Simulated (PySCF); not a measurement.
Compound: 3-fluoropyridine, C5H4FN.
Cartesian coordinates in Å at the GFN2-xTB level; atoms count from 1:
```xyz
11
C5H4FN angstrom
F      2.5695    0.2483    0.0212
C      1.2394    0.0430    0.0061
C      0.3753    1.1245    0.0327
C     -0.9829    0.8531    0.0155
C     -1.3941   -0.4719   -0.0247
N     -0.5566   -1.4942   -0.0494
C      0.7402   -1.2504   -0.0351
H      0.7610    2.1321    0.0665
H     -1.7044    1.6546    0.0338
H     -2.4438   -0.7314   -0.0368
H      1.4019   -2.1051   -0.0558
```

The closed-shell SCF was solved with PySCF and density fitting under several settings on one GFN2-xTB geometry (grid level 2 and gas phase unless stated).

```csv
settings,basis functions,SCF cycles,E (Eh),HOMO (eV),LUMO (eV),dipole (D)
PBE0/pcSseg-1,139,14,-347.0956,-7.72,-1.10,2.05
PBE0/def2-SVPD,175,14,-346.8979,-7.73,-1.16,2.04
```

Estimate the row for these settings: KT3/pcJ-1, fitting basis def2-qzvpp-jkfit.

```
                                 settings  basis functions  SCF cycles     E (Eh)  HOMO (eV)  LUMO (eV)  dipole (D)
KT3/pcJ-1, fitting basis def2-qzvpp-jkfit              229          11  -352.7386      -6.28      -1.88        1.91
```

Over all rows, what range does the HOMO–LUMO gap span?

From 4.40 eV (KT3/pcJ-1, fitting basis def2-qzvpp-jkfit) to 6.62 eV (PBE0/pcSseg-1). The functional of the narrowest has no exact exchange, that of the widest 25 % exact exchange.

And the dipole moment?

From 1.91 D (KT3/pcJ-1, fitting basis def2-qzvpp-jkfit) to 2.05 D (PBE0/pcSseg-1); the largest is 1.07 times the smallest, and the median is 2.04 D.

Compare two rows with the functional PBE0: PBE0/pcSseg-1 and PBE0/def2-SVPD. Which energy is lower, and by how much?

PBE0/pcSseg-1 (139 functions) lies 0.1977 Eh or 124 kcal/mol below PBE0/def2-SVPD (175 functions). The smaller set gives the lower energy; the two sets aren't nested, so the variational bound doesn't order them by size.

Cycle counts include a coarse-grid stage where the run had one. KT3 was designed for NMR shieldings or shifts; total energies of different functionals aren't comparable.

Wall time of the runs with 11 atoms in the input: PBE0/pcSseg-1 NMR shielding, 9.2 s on one thread (processor not recorded); TDDFT PBE0/def2-SVPD, 22 s on one thread (processor not recorded); KT3/pcJ-1 indirect spin-spin coupling, 29 s on one thread of Intel Xeon Platinum 8259CL. This isn't a like-for-like benchmark. Some hosts were shared with other jobs.
